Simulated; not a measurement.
The gradient vanishes at this geometry of GeCH2.

```xyz
4

Ge    -0.3833     0.0000    -0.7559
C      0.1344    -0.0002     0.8827
H      0.4627     0.0000    -2.0420
H     -0.2138     0.0001     1.9152
```
Charge 0, spin multiplicity 1.

Question: A frequency calculation with PBE/def2-TZVP, restricted follows. What does it show?

Answer: Minimum. Vibrational wavenumbers (cm⁻¹): 353, 535, 723, 936, 2083, 3176. Another start of this set ends 45.3 kcal/mol lower at this level ([CH2]=[Ge]; C2v).
